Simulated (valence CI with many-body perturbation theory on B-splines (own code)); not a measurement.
Values are calculated unless marked as measured or tabulated.
**Og77+: what the settings do**

Level of theory: relativistic CI+MBPT: five valence electrons over a frozen Dirac-Fock core [Kr], a basis of 6 s, 6 p, 5 d, 5 f, 1 g functions for each j, with the one-electron correlation potential Σ1 (screened to all orders), the two-electron term Σ2, the three-electron term Σ3, Breit, model QED; selected single and double excitations, second order for the rest (own B-spline code, finite nucleus).

The last digits are not significant, and no measured levels were compared; by estimate large intervals hold to a few tenths of a per cent, small ones and those within an open d or f shell to about a per cent. The list stops below the first excitations out of the core. Only levels of the ground parity were solved; by the run's estimate the other parity begins above the list, which can be wrong where configurations are misplaced. The start configuration was taken from a lighter ion of the sequence.

The reference run has the lowest level (4d3/2^4 4d5/2) J=5/2 and an ionisation energy of 6181.66 eV. Its largest variational space holds 9997 state functions.

Levels are named by their leading jj configuration (3d3/2^4 stands for four electrons in 3d with j = 3/2), which in mixed levels can hold well under half, so a name can repeat and another be missing. Letters in brackets count levels of one name in rising energy.

Changed runs:
A. cutoff of virtual states (hartree) 27848 → 44880; QED terms on → off
B. Davidson tolerance 2e-05 → 0.001; lowest core n in screening and Σ2 2 → 1
C. scale of Σ1 1 → 0
D. correlating orbitals by l 3 3 3 3 1 → 0 0 0 0 0 (bad on purpose)

Excitation energies of the reference run in cm⁻¹, and shifts in cm⁻¹:

```tsv
Level	Reference	A	B	C	D
(4d3/2^3 4d5/2^2) J=5/2 [a]	1559680	-3013	-0.1	-3416	-1079
(4d3/2^3 4d5/2^2) J=7/2 [a]	1625140	-3010	-0.2	-3413	-298
(4d3/2^3 4d5/2^2) J=11/2	1636340	-3014	-0.2	-3413	-581
(4d3/2^3 4d5/2^2) J=3/2 [a]	1638360	-3008	-0.2	-3418	-131
(4d3/2^3 4d5/2^2) J=9/2	1670710	-3014	-0.2	-3420	+157
(4d3/2^3 4d5/2^2) J=5/2 [b]	1696680	-3013	-0.2	-3421	+789
(4d3/2^3 4d5/2^2) J=7/2 [b]	1719090	-3012	-0.3	-3426	+766
(4d3/2^3 4d5/2^2) J=1/2	1731640	-3022	-0.3	-3438	+1229
(4d3/2^3 4d5/2^2) J=3/2 [b]	1840940	-3017	-0.3	-3433	+2311
Ionisation energy (eV)	6181.66	+0.08	0	-2.94	-0.39
```

Cost: 5 timed runs behind this took 40 to 74 s of wall time each (median 71 s), on one thread of Arm Neoverse N1. The hosts were shared with other jobs.
